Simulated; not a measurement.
Gas-phase electronic energies from the program, PBE0-D4/def2-TZVP geometries. CCSD(T)/CBS is the MP2 limit (def2-TZVPP, def2-QZVPP) plus CCSD(T) − MP2 in def2-TZVPP, frozen cores. This one scheme is used for every species. DFT in def2-TZVPP. One conformer a species, not always the lowest.

`CN(C)[SiH]([SiH3])Cl` + NH₃ → `N[SiH]([SiH3])Cl` + `CNC`  (ligand exchange at the Si–N bond)

`CN(C)[SiH]([SiH3])Cl`:

Z-matrix (Å, degrees):
```
C
N 1 1.444
H 1 1.096 2 110.4
H 1 1.092 2 110.8 3 119.4
H 1 1.099 2 112.1 3 -120.3
C 2 1.446 1 113.3 3 59.5
Si 2 1.703 1 122.2 3 -140.8
H 6 1.091 2 110.5 1 -178.3
H 6 1.099 2 112.1 1 61.2
H 6 1.096 2 110.3 1 -59.0
Si 7 2.338 2 111.7 1 40.7
Cl 7 2.090 2 113.9 1 -78.5
H 7 1.483 2 107.0 1 166.2
H 11 1.488 7 111.0 2 54.2
H 11 1.488 7 110.3 2 -66.4
H 11 1.487 7 108.8 2 174.3
```

NH₃:

```xyz
4

N    -0.097   -0.241    0.110
H     0.395   -0.398   -0.761
H    -0.846    0.413   -0.086
H     0.548    0.225    0.736
```

`N[SiH]([SiH3])Cl`:

Cartesian coordinates in Å:
```
N 0.259 -1.672 -0.575
Si -0.475 -0.526 0.453
Si 0.491 1.571 0.095
Cl -2.522 -0.279 0.152
H 0.389 -1.472 -1.554
H 0.115 -2.658 -0.422
H -0.348 -1.038 1.838
H -0.253 2.614 0.848
H 0.429 1.886 -1.359
H 1.915 1.575 0.524
```

`CNC`:

```xyz
10

C    -0.644   -0.831   -0.596
N    -0.200    0.533   -0.425
C     0.566    0.724    0.785
H    -1.167   -0.936   -1.549
H    -1.353   -1.085    0.198
H     0.169   -1.576   -0.563
H     0.348    0.818   -1.225
H    -0.078    0.552    1.654
H     0.926    1.753    0.841
H     1.433    0.047    0.880
```

```csv
species,BHLYP-D4 energy (Eh)
`CN(C)[SiH]([SiH3])Cl`,-1176.25096
NH₃,-56.54789
`N[SiH]([SiH3])Cl`,-1097.66332
`CNC`,-135.13347
```

(1) Work out ΔE.

Largest T1 diagnostic among the species: 0.011.

Results:

(1) ΔE = (-1097.66332) + (-135.13347) − (-1176.25096) − (-56.54789) = 0.00206 Eh = +1.3 kcal/mol. CCSD(T)/CBS gives +1.9 kcal/mol.

The D4 term adds +3.1 kcal/mol with B3LYP and +1.8 kcal/mol with PBE0; it sums over pairs of atoms, weighted by their polarisabilities, and B3LYP, whose exchange is more repulsive, gets the larger term. In def2-TZVPP, CCSD(T) changes the Hartree–Fock value by +4.6 kcal/mol (the triples alone add +0.8 kcal/mol) and MP2 changes it by +5.3 kcal/mol. Leaving LDA and LC-ωPBE aside and taking each functional with its dispersion term where it has one, the values, not all of them listed here, spread over 2.4 kcal/mol, from B2PLYP to revPBE-D4. LDA lies +1.9 kcal/mol from PBE without D4.

B3LYP here is the variant with VWN-RPA as its local correlation; programs differ in this.

Wall-clock times of runs on species here (4 to 16 atoms): LC-wPBE/def2-TZVPP single point, 0.75 s on 2 threads; PBE-D4/def2-TZVPP single point (4 runs), 1.1 to 5.5 s each on 2 to 8 threads; BHLYP-D4/def2-TZVPP single point (4 runs), 0.97 to 9.5 s each on 2 to 8 threads; CCSD(T)/def2-QZVPP single point, 10 s on 2 threads; PBE0-D4/def2-TZVP relaxation (4 runs), 2.4 s to 1.7 min each on 2 to 8 threads; PBE0-D4/def2-TZVP vibrational analysis (4 runs), 7.5 s to 9.1 min each on 2 to 8 threads. The processor was AMD EPYC 7R13 (where recorded). Some hosts were shared, and the program was a development build.
